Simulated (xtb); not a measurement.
F4OW, charge +1, doublet, geometry from GFN2-xTB (such geometries of metal compounds can be far from the true shape) (the multiplicity is a formal guess); GFN2-xTB with ALPB(water) in xtb.

This input is right and runs as meant.

The xtb input:
```
$ xtb mol.xyz --gfn 2 --chrg 1 --uhf 1 --alpb water --json

# file mol.xyz
6

W      0.01724362    -0.01447466     0.05404266
O      0.53338111    -0.44773141     1.67165198
F     -1.64758387     0.74536382     0.15902510
F      0.57339068     1.69697755    -0.29475267
F      1.33963515    -0.48686513    -1.12415693
F     -0.88133939    -1.43847887    -0.67037916
```

It converges to -25.20560 Eh.

Edit:
```diff
-$ xtb mol.xyz --gfn 2 --chrg 1 --uhf 1 --alpb water --json
+$ xtb mol.xyz --gfn 3 --chrg 1 --uhf 1 --alpb water --json
```

Question: What does the program do after this edit?

Answer: --gfn 3 names no method. The program accepts it and gives the same energy as the correct input, -25.20560 Eh, so here the slip does no harm.

Edit:
```diff
-$ xtb mol.xyz --gfn 2 --chrg 1 --uhf 1 --alpb water --json
+$ xtb mol.xyz --gfn 2 --chrg 1 --uhf 1 --json
 # file mol.xyz
-6
+5
```

Question: What happens when this is run?

Answer: The first line of the XYZ file counts one atom too few, so the last F is not read. The command also lacks --alpb water, so the five remaining atoms are computed in the gas phase. The run ends without an error, but with the wrong result: -20.34864 Eh against -25.20560 Eh for the correct input (4.86 Eh). Most of this comes from the missing F; the solvation term of the correct run is only -0.107 Eh. Signs, with both changes acting together: gap 2.82 eV in place of 7.29 eV; gradient norm 0.036 Eh/bohr in place of 0.011 Eh/bohr.

Edit:
```diff
-$ xtb mol.xyz --gfn 2 --chrg 1 --uhf 1 --alpb water --json
+$ xtb mol.xyz --gfn 2 --chrg 1 --uhf 1 --alpb water --gnf2 --json
```

Question: Predict the outcome of the edited job.

Answer: An option is misspelt. The program ignores the option; the run is otherwise unchanged.

Edit:
```diff
-O      0.53338111    -0.44773141     1.67165198
+O     0.09466424   -0.07946317    0.29668406
```

Question: Predict the outcome of the edited job.

Answer: Atom 2 was placed far too close to atom 1. The run ends without an error, but with the wrong result: 361.25086 Eh against -25.20560 Eh for the correct input (386.46 Eh). Signs: gap 4.81 eV in place of 7.29 eV; gradient norm 1961.125 Eh/bohr in place of 0.011 Eh/bohr.
